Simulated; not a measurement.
Results of a calculation; reference values are marked as such.
Correlation energies from several functionals, in hartree. Species: Eu+ [Xe] 4f7 6s1; Am [Rn] 5f7 7s2. Code: a radial shooting solver on a logarithmic mesh with Libxc functionals. Model: non-relativistic Kohn-Sham, PBE, spin-polarised, spherical densities, point nucleus. Every spin shell is full or empty, so the densities are truly spherical. Functionals are evaluated on that one density, not self-consistently.

functional	Eu+	Am
PW92	-6.1351	-10.017
VWN5	-6.1615	-10.056
PZ	-6.1277	-10.021
Wigner	-3.2316	-5.0428
Chachiyo	-6.0525	-9.9052
PBE	-3.4994	-5.9723
LYP	-3.2185	-5.1573
P86	-3.9534	-6.7025
OP (B88)	-3.1345	-5.0639
revTPSS	-3.5348	-6.0185
SCAN	-3.5394	-6.0411
r2SCAN	-3.5557	-6.0531
B95	-4.3199	-7.4560
Tao-Mo	-3.4036	-5.8558

Of two timed runs behind this, the shorter took 0.3 s of wall time and the longer 0.38 s, on one thread (processor not recorded).
